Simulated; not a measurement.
Cartesian coordinates (Å):
```xyz
13

C     -2.2479    -0.4588     0.0558
N     -0.8138    -0.4775    -0.1482
Si     0.2763     0.4580     0.7986
Si     2.4082     0.2990    -0.1542
H     -2.5667     0.5578     0.2992
H     -2.7736    -0.7508    -0.8576
H     -2.5866    -1.1143     0.8690
H     -0.4758    -1.3516    -0.5187
H     -0.2108     1.8666     0.7912
H      0.3650     0.0629     2.2422
H      3.4210     0.9342     0.7325
H      2.7827    -1.1326    -0.3349
H      2.4566     0.9610    -1.4856
```
Charge 0, multiplicity 1.

Level of theory: the program with frozen-core CCSD(T)/cc-pVTZ // PBE0-D4/def2-TZVP.

```json
{
  "HF energy": "-675.49087 Ha",
  "MP2 correlation energy": "-0.64670 Ha"
}
```

Question: Estimate the CCSD correlation energy, the (T) correction, the total energy and the T1 diagnostic.

Answer: 
```
Property                        Result
-----------------------  -------------
CCSD correlation energy    -0.70872 Ha
(T) correction             -0.02554 Ha
CCSD(T) total energy     -676.22513 Ha
T1 diagnostic                    0.011
```
